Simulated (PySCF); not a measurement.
Isomers of C3H6OSi.

All values: CAM-B3LYP/def2-SVPD (PySCF) at GFN2-xTB geometries, gas phase, one conformer each. Core orbitals are frozen in the response; Δα² is half the sum of the squared differences of the principal polarisabilities.

Problem. Rank by HOMO energy, lowest first.
A. `C[Si@H]1C=CO1`
B. `C1=CO[SiH2]C1`
C. `[CH:1]#[C:2][CH2:3][SiH2:4][OH:5]` with C2–C3–Si4–O5 -53°, C3–Si4–O5–H 45°
D. `[O:1]=[C:2]1[CH2:3][SiH2:4][CH2:5]1` with O1–C2–C3–Si4 161°, C2–C3–Si4–C5 11°, C3–Si4–C5–C2 -11°, O1–C2–C5–Si4 -161°
E. `[CH3:1][C:2]#[C:3][SiH2:4][OH:5]` with C3–Si4–O5–H 55°
F. `[O:1]=[CH:2][SiH:3]1[CH2:4][CH2:5]1` with O1–C2–Si3–C4 -153°

Solution. E (-9.07 eV), C (-8.92 eV), D (-8.65 eV), F (-8.48 eV), A (-8.02 eV), B (-7.86 eV).

Problem. Rank by HOMO–LUMO gap, highest first.
A. `[CH3:1][C:2]#[C:3][SiH2:4][OH:5]` with C3–Si4–O5–H 55°
B. `CC1=CO[SiH2]1`
C. `[CH:1]#[C:2][CH2:3][SiH2:4][OH:5]` with C2–C3–Si4–O5 -53°, C3–Si4–O5–H 45°
D. `O=C1CC[SiH2]1`
E. `[OH:1][Si@@H:2]1[CH:3]=[CH:4][CH2:5]1` with H–O1–Si2–C3 41°
F. `C[Si@H]1C=CO1`

Solution. C (9.87 eV), A (9.71 eV), E (9.58 eV), F (9.04 eV), B (8.27 eV), D (7.78 eV).

Problem. Rank by polarisability anisotropy Δα, highest first.
A. `[CH:1]#[C:2][CH2:3][SiH2:4][OH:5]` with C2–C3–Si4–O5 -53°, C3–Si4–O5–H 45°
B. `[CH3:1][C:2]#[C:3][SiH2:4][OH:5]` with C3–Si4–O5–H 55°
C. `C[Si@H]1C=CO1`
D. `[O:1]=[CH:2][SiH:3]1[CH2:4][CH2:5]1` with O1–C2–Si3–C4 -153°
E. `[O:1]=[C:2]1[CH2:3][SiH2:4][CH2:5]1` with O1–C2–C3–Si4 161°, C2–C3–Si4–C5 11°, C3–Si4–C5–C2 -11°, O1–C2–C5–Si4 -161°
F. `CC1=CO[SiH2]1`

Solution. B (5.80 Å³), D (4.88 Å³), A (3.91 Å³), E (3.07 Å³), F (2.76 Å³), C (2.37 Å³).

All values together:

```json
{"SMILES": "CC1=CO[SiH2]1", "μ (D)": "1.69", "HOMO (eV)": "-7.79", "LUMO (eV)": "0.49", "α (Å³)": "9.12", "Δα (Å³)": "2.76"}
{"SMILES": "CC#C[SiH2]O", "μ (D)": "2.41", "HOMO (eV)": "-9.07", "LUMO (eV)": "0.64", "α (Å³)": "9.69", "Δα (Å³)": "5.80"}
{"SMILES": "O[Si@@H]1C=CC1", "μ (D)": "1.47", "HOMO (eV)": "-8.96", "LUMO (eV)": "0.62", "α (Å³)": "9.01", "Δα (Å³)": "2.61"}
{"SMILES": "C1=CO[SiH2]C1", "μ (D)": "1.30", "HOMO (eV)": "-7.86", "LUMO (eV)": "1.12", "α (Å³)": "8.84", "Δα (Å³)": "2.43"}
{"SMILES": "C[Si@H]1C=CO1", "μ (D)": "1.60", "HOMO (eV)": "-8.02", "LUMO (eV)": "1.02", "α (Å³)": "9.00", "Δα (Å³)": "2.37"}
{"SMILES": "O=C1C[SiH2]C1", "μ (D)": "3.30", "HOMO (eV)": "-8.65", "LUMO (eV)": "0.35", "α (Å³)": "9.25", "Δα (Å³)": "3.07"}
{"SMILES": "O=C1CC[SiH2]1", "μ (D)": "3.09", "HOMO (eV)": "-8.09", "LUMO (eV)": "-0.31", "α (Å³)": "9.41", "Δα (Å³)": "2.89"}
{"SMILES": "C#CC[SiH2]O", "μ (D)": "0.96", "HOMO (eV)": "-8.92", "LUMO (eV)": "0.95", "α (Å³)": "9.35", "Δα (Å³)": "3.91"}
{"SMILES": "O=C[SiH]1CC1", "μ (D)": "2.77", "HOMO (eV)": "-8.48", "LUMO (eV)": "-0.58", "α (Å³)": "9.99", "Δα (Å³)": "4.88"}
```

Conformers: `[CH3:1][C:2]#[C:3][SiH2:4][OH:5]` with C3–Si4–O5–H 55°; `[OH:1][Si@@H:2]1[CH:3]=[CH:4][CH2:5]1` with H–O1–Si2–C3 41°; `[O:1]=[C:2]1[CH2:3][SiH2:4][CH2:5]1` with O1–C2–C3–Si4 161°, C2–C3–Si4–C5 11°, C3–Si4–C5–C2 -11°, O1–C2–C5–Si4 -161°; `[CH:1]#[C:2][CH2:3][SiH2:4][OH:5]` with C2–C3–Si4–O5 -53°, C3–Si4–O5–H 45°; `[O:1]=[CH:2][SiH:3]1[CH2:4][CH2:5]1` with O1–C2–Si3–C4 -153°.

Cost: 9 timed runs behind this (TDDFT CAM-B3LYP/def2-SVPD; inputs of 11 atoms) needed 19 to 31 s of wall time each (median 24 s), on one thread of Arm Neoverse N1 or Arm Neoverse V1. The hosts were shared with other jobs, which can slow a run.
